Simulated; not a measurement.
Reactions of CH$_{4}$ClFGe (`[F][GeH2][CH2]Cl`).

Isolated molecules relaxed with PBE0-D4/def2-TZVP; ΔE leaves out vibrations. CCSD(T)/CBS is the MP2 limit (def2-TZVPP, def2-QZVPP) plus CCSD(T) − MP2 in def2-TZVPP, frozen cores. This one scheme is used for every species. DFT in def2-TZVPP. For Ga, Ge outer-core shells are correlated without core-valence functions, which leaves a few kJ/mol of doubt a bond. Scalar relativity is left out up to krypton. One conformer a species, not always the lowest. Close contacts that the SMILES don't draw, and that count in the energies: Ga···Cl 2.76 Å in `ClC[SiH2][GaH2]`.

```
                                                             reaction  CCSD(T)/CBS(def2) (eV)
        `[F][GeH2][CH2]Cl` + `O[SiH3]` → `[F][GeH2][O][SiH3]` + `CCl`                   -0.76
            `[F][GeH2][CH2]Cl` + `ClCCl` → `ClCC(Cl)Cl` + `[F][GeH3]`                    0.12
                        `[F][GeH2][CH2]Cl` + H₂ → `[F][GeH3]` + `CCl`                       ?
                   `[F][GeH2][CH2]Cl` + BH₃ → `B[CH2][GeH2][F]` + HCl                   -1.12
                  `[F][GeH2][CH2]Cl` + NH₃ → `[NH2][GeH2][F]` + `CCl`                   -0.41
`[F][GeH2][CH2]Cl` + `[SiH3][GaH2]` → `ClC[SiH2][GaH2]` + `[F][GeH3]`                       ?
```

**Question.** Fill in the missing values. (Best estimate.)

**Answer.** The program gave: `[F][GeH2][CH2]Cl` + H₂ → `[F][GeH3]` + `CCl`: -0.36 eV; `[F][GeH2][CH2]Cl` + `[SiH3][GaH2]` → `ClC[SiH2][GaH2]` + `[F][GeH3]`: -0.17 eV.

Largest T1 diagnostic: 0.013, for `[SiH3][GaH2]`.

Wall times of runs on species here (2 to 10 atoms): PBE0-D4/def2-TZVPP single point (15 runs), 0.05 to 4.2 s each; PBE0-D4/def2-TZVP vibrational analysis (13 runs), 0.15 s to 2.1 min each. They ran on 2 to 4 threads of various AMD EPYC, Arm Neoverse and Intel Xeon processors (where recorded). Some hosts were shared, and the program was a development build.
